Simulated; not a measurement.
All-electron atom: the bohrium ion Bh4+ in [Rn] 5f14 6d3 (the NIST ground configuration). Method: scalar-relativistic Kohn-Sham, PBE, spin-polarised, spherical densities, finite nucleus; open shells are filled with parallel spins first (spin-orbit coupling, left out, can overturn this in heavy ions); Fermi nuclear charge, rms radius 5.97 fm (estimated from 0.836 A^(1/3) + 0.57 fm); computed with a radial shooting solver on a logarithmic mesh with Libxc functionals.

Radial electron density D(r) = 4 pi r^2 rho(r):

```
   r/bohr * D(r) (the largest magnitude, 221, reaches the edge; | marks zero)
0.0004693 |    *
0.0005463 |      *
 0.000636 |       *
0.0007404 |        *
0.0008689 |          *
 0.001011 |            *
 0.001178 |              *
 0.001371 |                 *
 0.001596 |                   *
 0.001858 |                      *
  0.00218 |                         *
 0.002538 |                             *
 0.002955 |                                *
  0.00344 |                                  *
 0.004005 |                                     *
 0.004662 |                                       *
 0.005471 |                                        *
 0.006369 |                                        *
 0.007414 |                                       *
 0.008632 |                                      *
  0.01005 |                                    *
   0.0117 |                                  *
  0.01362 |                                  *
  0.01598 |                                   *
  0.01861 |                                      *
  0.02166 |                                           *
  0.02521 |                                                 *
  0.02935 |                                                     *
  0.03417 |                                                      *
   0.0401 |                                                    *
  0.04669 |                                               *
  0.05435 |                                           *
  0.06327 |                                           *
  0.07366 |                                               *
  0.08575 |                                                    *
   0.1006 |                                                     *
   0.1171 |                                                *
   0.1364 |                                         *
   0.1588 |                                   *
   0.1848 |                                     *
   0.2152 |                                        *
   0.2525 |                                       *
    0.294 |                               *
   0.3422 |                      *
   0.3984 |                *
   0.4638 |               *
   0.5399 |               *
   0.6286 |              *
   0.7376 |           *
   0.8587 |        *
   0.9997 |      *
    1.164 |    *
    1.355 |  *
    1.577 | *
    1.851 |*
    2.155 |*
    2.508 *
     2.92 *
      3.4 *
    3.958 *
    4.644 *
    5.407 *
```

D(r) has 5 maxima, at r = 0.00602, 0.0336, 0.0967, 0.229, 0.527 bohr, and minima at 0.0133, 0.0593, 0.165, 0.446 bohr, inside which lie 1.78, 10.57, 30.20, 62.92 electrons.

Time and hardware: the calculation behind this needed 0.38 s of wall time on one thread (processor not recorded).
